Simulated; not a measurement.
Reaction (hydrogenolysis of the Si–N bond): `CO[SiH2][SiH2]N` + H₂ → `CO[SiH2][SiH3]` + NH₃

Calculated with an electronic-structure code (gas phase, PBE0-D4/def2-TZVP geometries, no zero-point term in ΔE). CCSD(T)/CBS adds triple-zeta CCSD(T) − MP2 to the extrapolated MP2 energy (def2 sets, frozen cores). This one scheme is used for every species. DFT in def2-TZVPP. B3LYP here is the variant with VWN-RPA as its local correlation; programs differ in this. One conformer a species, not always the lowest.

```tsv
level	ΔE (kcal/mol)	difference from CCSD(T)/CBS
r2SCAN-D4	4.1	0.6
PBE0-D4	2.9	-0.6
B3LYP-D4	3.9	0.4
ωB97X-V	3.3	-0.2
PBE	1.8	-1.7
B3LYP	1.4	-2.1
SCS-MP2/def2-TZVPP	3.6	0.1
CCSD/def2-TZVPP	2.1	-1.4
CCSD(T)/def2-TZVPP	2.9	-0.6
SCS-MP2/def2-QZVPP	3.9	0.4
CCSD(T)/CBS	3.5	0
```

Largest T1 diagnostic among the species: 0.012.

In def2-TZVPP, CCSD(T) changes the Hartree–Fock value by +3.1 kcal/mol (the triples alone add +0.8 kcal/mol) and MP2 changes it by +4.8 kcal/mol. The D4 term adds +2.4 kcal/mol with B3LYP and +1.4 kcal/mol with PBE0; it sums over pairs of atoms, weighted by their polarisabilities, and B3LYP, whose exchange is more repulsive, gets the larger term.

CCSD(T)/CBS has its own doubt, a few kJ/mol and more with outer-core shells, so smaller differences from it don't rank the levels.

Wall times of runs on species here (2 to 14 atoms): PBE0-D4/def2-TZVPP single point (4 runs), 0.05 to 3.6 s each; CCSD(T)/def2-TZVPP single point (4 runs), 0.1 s to 6.6 min each. They ran on 2 to 4 threads of AMD EPYC 7R13 or Intel Xeon Platinum 8488C (where recorded). Some hosts were shared with other jobs. The program was a development build.
